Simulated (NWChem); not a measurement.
|  | SMILES | formula | geometry optimised at |
|---|---|---|---|
| A | [NH]=[V]([OH])([OH])[F] | VNH3O2F | PBE0/def2-SVP |
| B | [NH2][SnH2][Cl] | SnNH4Cl | PBE0/def2-SVP |
| C | C(CO)C=C | C4H8O | PBE-D3(BJ)/def2-SVP |
| D | C(C)[Te]N | C2H7NTe | PBE-D3(BJ)/def2-SVP |

Q: Rank by dipole moment, lowest first, as NWChem gives it at r2SCAN/def2-SVP; def2 core potentials past Kr. Flexible species stand in one conformer each, which need not be the lowest.

A: C (1.50 D), B (1.90 D), D (2.31 D), A (3.85 D)
